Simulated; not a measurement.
Correlation energies from several functionals, in hartree. Species: Cd [Kr] 4d10 5s2; K+ [Ar]. Calculated with a radial shooting solver on a logarithmic mesh with Libxc functionals: non-relativistic Kohn-Sham, LDA (Slater exchange, Perdew-Wang correlation), spin-polarised, spherical densities, point nucleus. Every spin shell is full or empty, so the densities are truly spherical. Functionals are evaluated on that one density, not self-consistently.

| functional | Cd | K+ |
|---|---|---|
| PW92 | -4.5507 | -1.4704 |
| PZ | -4.5489 | -1.4679 |
| Chachiyo | -4.4895 | -1.4444 |
| PBE | -2.5332 | -0.72331 |
| PBEsol | -2.8702 | -0.83928 |
| LYP | -2.4253 | -0.77212 |
| P86 | -2.8738 | -0.82168 |
| PW91 | -2.7364 | -0.79133 |
| AM05 | -4.2347 | -1.3372 |
| OP (B88) | -2.3505 | -0.74882 |
| TPSS | -2.5359 | -0.72769 |
| SCAN | -2.5409 | -0.70963 |
| r2SCAN | -2.5564 | -0.71662 |
| Tao-Mo | -2.4463 | -0.66901 |

Of two timed runs behind this, the shorter needed 0.19 s of wall time and the longer 0.32 s, on one thread of Arm Neoverse N1. The hosts were shared with other jobs.
